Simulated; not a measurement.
Bk18+, configuration [Xe] 4f14 5d10 6s1. Method: scalar-relativistic Kohn-Sham, LB94 model potential, spin-polarised, spherical densities, finite nucleus; open shells are filled with parallel spins first (spin-orbit coupling, left out, can overturn this in heavy ions); Fermi nuclear charge, rms radius 5.82 fm (estimated from 0.836 A^(1/3) + 0.57 fm); computed with a radial shooting solver on a logarithmic mesh with Libxc functionals.

Unscreened Slater integrals over Kohn-Sham orbitals (hartree). They are taken over the spin-up orbitals.

F0(6s,6s): 0.81917
F0(6s,5d): 0.93770
G2(6s,5d): 0.16725
F0(6s,5p): 0.96220
G1(6s,5p): 0.10291
F0(6s,5s): 0.98367
G0(6s,5s): 0.064091
F0(5d,5d): 1.2120
F2(5d,5d): 0.64579
F4(5d,5d): 0.44435
F0(5d,5p): 1.2769
F2(5d,5p): 0.67414
G1(5d,5p): 0.84631
G3(5d,5p): 0.53734
F0(5d,5s): 1.3319
G2(5d,5s): 0.59870
F0(5p,5p): 1.3577
F2(5p,5p): 0.73189
F0(5p,5s): 1.4285
G1(5p,5s): 0.93911
F0(5s,5s): 1.5178

Time and hardware: the calculation behind this took 0.35 s (wall time) on one thread (processor not recorded).
